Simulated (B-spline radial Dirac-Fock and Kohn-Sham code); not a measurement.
Bh: input and output of one calculation

ΔSCF core binding energies without Breit or QED terms, calculated with a radial atomic solver. Keys: rel is the Hamiltonian (dirac, or spin-free x2c and nr, where L3 and M5 stand for the whole 2p and 3d shells), method is hf or an exchange,correlation pair (spin-unpolarised, also for the hole states), nuc the nuclear model, radius_factor scales its radius, rmax is the box in bohr, h the logarithmic mesh step, order the B-spline order, points the quadrature points per cell, c_factor scales the speed of light, and damp, ndamp, maxit and tol steer the iteration. The run stops when the commutator error falls below 10·tol·max(1, Z/10), or the numerical noise floor, and the energy has settled to about 1e-8 Ha; the virial ratio is −V/T.

Input (task.json):

```json
{"items": [{"Z": 107, "q": 0, "cfg": [[1, 0, 2], [2, 0, 2], [2, 1, 6], [3, 0, 2], [3, 1, 6], [3, 2, 10], [4, 0, 2], [4, 1, 6], [4, 2, 10], [4, 3, 14], [5, 0, 2], [5, 1, 6], [5, 2, 10], [5, 3, 14], [6, 0, 2], [6, 1, 6], [6, 2, 5], [7, 0, 2]], "A": 270, "rrms": 5.9733, "do": "settings", "holes": ["K", "L3", "M5"],
  "settings": [{"rel": "dirac", "method": "hf", "nuc": "fermi", "radius_factor": 1.0, "rmax": 45.0, "h": 0.22, "order": 8, "points": 10, "c_factor": 1.0, "maxit": 60, "damp": 0.5, "ndamp": 3, "tol": 1e-08}]}]}
```

Command: `python xray2_run.py task.json out`

Ground-state iterations:

```
iter   energy (Ha)        error
   1   -41764.05461892  5.28e+00
   2   -41768.54117701  3.53e-01
   3   -41769.89662954  1.06e-01
   4   -41769.92414839  4.62e-02
   5   -41769.92729576  8.26e-03
   6   -41769.92757478  1.36e-03
   7   -41769.92758921  2.49e-04
   8   -41769.92759040  5.11e-05
   9   -41769.92759052  2.12e-05
  10   -41769.92759054  2.28e-06
  11   -41769.92759054  6.02e-07
```

The ground state converged in 11 iterations, with total energy -41769.92759 Ha, virial ratio 1.73570 and highest orbital energy -7.86 eV. ΔSCF binding energies: K (1s) 170115.0 eV, L3 (2p3/2) 24553.4 eV, M5 (3d5/2) 5453.1 eV.
